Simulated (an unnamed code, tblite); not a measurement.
# Redistribution: SiH2F2 + Si(CH3)(SiH3)F2 → SiH2(SiH3)F + Si(CH3)F3

Gas-phase species: SiH2F2 `F[SiH2]F`, singlet; Si(CH3)(SiH3)F2, singlet; SiH2(SiH3)F, singlet; Si(CH3)F3 (methyltrifluorosilane), singlet. The partners trade F for SiH3; both sit on Si, so the bond types are kept.

Shapes, held fixed at every level: PBE0-D4/def2-TZVP. Programs: unnamed code, tblite 0.8.0. The zero-point and thermal change to 298 K, harmonic and unscaled (PBE0-D4/def2-TZVP), is -0.8 kJ/mol.

| level | kind | ΔH(298 K) (kJ/mol) | less CCSD(T)/CBS estimate |
| --- | --- | --- | --- |
| GFN1-xTB | semi-empirical | +63.2 | +78.1 |
| HF/def2-SVP | Hartree–Fock | -17.2 | -2.3 |
| SPW92/def2-TZVPP | LDA | -17.4 | -2.5 |
| wB97X-V/def2-TZVPP | range-separated hybrid | -14.3 | +0.6 |
| CCSD(T)/def2-SVP | coupled cluster or CI | -15.4 | -0.5 |
| CCSD/def2-SVP | coupled cluster or CI | -16.2 | -1.3 |
| CCSD/def2-TZVPP | coupled cluster or CI | -17.0 | -2.1 |
| CCSD(T)/CBS estimate | coupled cluster or CI | -14.9 | 0.0 |

The highest level, CCSD(T)/CBS estimate, gives ΔH(298 K) = -14.9 kJ/mol; the levels span -17.4 to +63.2. They disagree on the sign: 1 of 8 are positive. GFN1-xTB strays far from the other rows. The column of differences is taken from that level and isn't an error. No measured value is set beside it here. The CBS estimate extrapolates MP2 from def2-TZVPP and def2-QZVPP and adds CCSD(T) − MP2 in the triple-zeta set, cores frozen.

Run times: timed runs behind this, on various Arm Neoverse and Intel Xeon processors (where recorded). Among them: PBE0-D4/def2-TZVP vibrational analysis in the unnamed code (4 runs, 5 to 11 atoms), 4.1 s to 2.3 min each on 2 to 4 threads. Each time covers all that its run computed. Some hosts were shared with other jobs. The unnamed code was a development build.
